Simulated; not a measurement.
The multiplicity was assumed; other spin states weren't computed.

B3LYP has the VWN-RPA correlation part, as in Gaussian. 

C11H24N4NiO2 (charge +1) with the pieces (SMILES) C1CNCCNCCCNCCNC1, O=C=O (charge 1, multiplicity 2)

Calculation: the program with B3LYP-D3(BJ)/def2-SVP // PBE-D3(BJ)/def2-SVP.

The highest occupied spin orbital is -8.79 eV and the charge on the central atom (Mulliken) is 0.33 e. The total energy is -2310.6616 Ha and the cost is about 3 core-minutes (a rough figure).

Bond lengths (Å): Ni1–N4 2.094, Ni1–N7 2.102, Ni1–N11 2.104, Ni1–N14 2.092, Ni1–C40 2.015, C2–C3 1.530, C2–C15 1.530, C2–H16 1.113, C2–H17 1.110, C3–N4 1.485, C3–H18 1.109, C3–H19 1.111, N4–C5 1.477, N4–H20 1.031, C5–C6 1.523, C5–H21 1.113, C5–H22 1.111, C6–N7 1.482, C6–H23 1.112, C6–H24 1.108, N7–C8 1.479, N7–H25 1.030, C8–C9 1.526, C8–H26 1.114, C8–H27 1.111, C9–C10 1.526, C9–H28 1.114, C9–H29 1.109, C10–N11 1.478, C10–H30 1.111, C10–H31 1.114, N11–C12 1.482, N11–H32 1.030, C12–C13 1.523, C12–H33 1.112, C12–H34 1.108, C13–N14 1.477, C13–H35 1.111, C13–H36 1.113, N14–C15 1.484, N14–H37 1.031, C15–H38 1.112, C15–H39 1.109, C40–O41 1.220, C40–O42 1.220. Bond angles (°): N4–Ni1–N7 85.0, N4–Ni1–N11 169.3, N4–Ni1–N14 96.8, N4–Ni1–C40 94.9, N7–Ni1–N11 91.4, N7–Ni1–N14 169.6, N7–Ni1–C40 95.4, N11–Ni1–N14 85.0, N11–Ni1–C40 95.5, N14–Ni1–C40 94.7, C3–C2–C15 113.7, C3–C2–H16 110.6, C3–C2–H17 108.0, C15–C2–H16 110.6, C15–C2–H17 108.0, H16–C2–H17 105.5, C2–C3–N4 113.5, C2–C3–H18 109.0, C2–C3–H19 110.1, N4–C3–H18 108.2, N4–C3–H19 109.6, H18–C3–H19 106.2, Ni1–N4–C3 118.8, Ni1–N4–C5 103.9, Ni1–N4–H20 101.8, C3–N4–C5 113.9, C3–N4–H20 109.7, C5–N4–H20 107.6, N4–C5–C6 108.8, N4–C5–H21 111.8, N4–C5–H22 108.4, C6–C5–H21 110.0, C6–C5–H22 111.1, H21–C5–H22 106.6, C5–C6–N7 110.0, C5–C6–H23 110.6, C5–C6–H24 109.2, N7–C6–H23 111.6, N7–C6–H24 107.5, H23–C6–H24 107.8, Ni1–N7–C6 106.6, Ni1–N7–C8 112.3, Ni1–N7–H25 107.7, C6–N7–C8 113.6, C6–N7–H25 107.9, C8–N7–H25 108.6, N7–C8–C9 112.8, N7–C8–H26 110.0, N7–C8–H27 108.1, C9–C8–H26 109.4, C9–C8–H27 109.9, H26–C8–H27 106.3, C8–C9–C10 115.9, C8–C9–H28 109.7, C8–C9–H29 107.9, C10–C9–H28 109.7, C10–C9–H29 107.9, H28–C9–H29 105.2, C9–C10–N11 112.8, C9–C10–H30 109.9, C9–C10–H31 109.4, N11–C10–H30 108.1, N11–C10–H31 110.1, H30–C10–H31 106.3, Ni1–N11–C10 112.4, Ni1–N11–C12 106.6, Ni1–N11–H32 107.5, C10–N11–C12 113.6, C10–N11–H32 108.7, C12–N11–H32 107.9, N11–C12–C13 110.0, N11–C12–H33 111.6, N11–C12–H34 107.5, C13–C12–H33 110.6, C13–C12–H34 109.2, H33–C12–H34 107.8, C12–C13–N14 108.8, C12–C13–H35 111.1, C12–C13–H36 110.1, N14–C13–H35 108.4, N14–C13–H36 111.8, H35–C13–H36 106.7, Ni1–N14–C13 103.8, Ni1–N14–C15 118.8, Ni1–N14–H37 102.0, C13–N14–C15 113.8, C13–N14–H37 107.6, C15–N14–H37 109.7, C2–C15–N14 113.5, C2–C15–H38 110.1, C2–C15–H39 109.0, N14–C15–H38 109.6, N14–C15–H39 108.1, H38–C15–H39 106.2, Ni1–C40–O41 107.2, Ni1–C40–O42 107.1, O41–C40–O42 145.7.
Charge +1, spin multiplicity 2.
